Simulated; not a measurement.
Cn, 112 electrons, occupied as [Rn] 5f14 6d10 7s2 (a chosen configuration; the ground configuration is not known).

All-electron calculation, scalar-relativistic Kohn-Sham, PBEsol, spin-unpolarised, spherical densities, finite nucleus; Fermi nuclear charge, rms radius 6.07 fm (estimated from 0.836 A^(1/3) + 0.57 fm); hard spherical wall at 20 bohr. Program: a radial shooting solver on a logarithmic mesh with Libxc functionals.

Energy parts (hartree):
part                        energy
total                  -46898.6863
kinetic                 62046.3832
electron-nucleus      -124991.8034
Hartree                 16719.2077
exchange-correlation     -672.4738

Orbitals (lengths in bohr, moments of r in powers of bohr; <r^-3> diverges for s and p1/2; r(90%) holds 90 % of the orbital's charge):
[
 {"orbital": "1s", "occ.": "2", "eigenvalue (hartree)": "-7059.067", "<r^-3>": "-", "<1/r>": "187.0", "r(90%)": "0.0187"},
 {"orbital": "2s", "occ.": "2", "eigenvalue (hartree)": "-1436.786", "<r^-3>": "-", "<1/r>": "44.16", "r(90%)": "0.0653"},
 {"orbital": "2p", "occ.": "6", "eigenvalue (hartree)": "-1079.848", "<r^-3>": "116100", "<1/r>": "31.37", "r(90%)": "0.0685"},
 {"orbital": "3s", "occ.": "2", "eigenvalue (hartree)": "-384.8008", "<r^-3>": "-", "<1/r>": "15.73", "r(90%)": "0.159"},
 {"orbital": "3p", "occ.": "6", "eigenvalue (hartree)": "-289.5810", "<r^-3>": "30550", "<1/r>": "12.28", "r(90%)": "0.176"},
 {"orbital": "3d", "occ.": "10", "eigenvalue (hartree)": "-231.6777", "<r^-3>": "2681", "<1/r>": "11.04", "r(90%)": "0.167"},
 {"orbital": "4s", "occ.": "2", "eigenvalue (hartree)": "-109.6430", "<r^-3>": "-", "<1/r>": "6.874", "r(90%)": "0.328"},
 {"orbital": "4p", "occ.": "6", "eigenvalue (hartree)": "-78.83412", "<r^-3>": "8866", "<1/r>": "5.580", "r(90%)": "0.371"},
 {"orbital": "4d", "occ.": "10", "eigenvalue (hartree)": "-56.81106", "<r^-3>": "733.7", "<1/r>": "4.989", "r(90%)": "0.392"},
 {"orbital": "4f", "occ.": "14", "eigenvalue (hartree)": "-36.35619", "<r^-3>": "172.2", "<1/r>": "4.628", "r(90%)": "0.384"},
 {"orbital": "5s", "occ.": "2", "eigenvalue (hartree)": "-28.25273", "<r^-3>": "-", "<1/r>": "3.257", "r(90%)": "0.637"},
 {"orbital": "5p", "occ.": "6", "eigenvalue (hartree)": "-17.99511", "<r^-3>": "2534", "<1/r>": "2.659", "r(90%)": "0.742"},
 {"orbital": "5d", "occ.": "10", "eigenvalue (hartree)": "-9.98457", "<r^-3>": "184.9", "<1/r>": "2.269", "r(90%)": "0.852"},
 {"orbital": "6s", "occ.": "2", "eigenvalue (hartree)": "-4.98859", "<r^-3>": "-", "<1/r>": "1.477", "r(90%)": "1.30"},
 {"orbital": "5f", "occ.": "14", "eigenvalue (hartree)": "-2.66517", "<r^-3>": "31.41", "<1/r>": "1.829", "r(90%)": "1.07"},
 {"orbital": "6p", "occ.": "6", "eigenvalue (hartree)": "-2.24940", "<r^-3>": "501.3", "<1/r>": "1.130", "r(90%)": "1.66"},
 {"orbital": "7s", "occ.": "2", "eigenvalue (hartree)": "-0.34244", "<r^-3>": "-", "<1/r>": "0.5193", "r(90%)": "3.61"},
 {"orbital": "6d", "occ.": "10", "eigenvalue (hartree)": "-0.29858", "<r^-3>": "19.45", "<1/r>": "0.7448", "r(90%)": "2.69"}
]

The highest occupied level is 6d at -8.125 eV. The density falls to 0.001 e/bohr^3 at r = 4.28 bohr.

Cost: the run behind this took 0.16 s on one thread (processor not recorded).
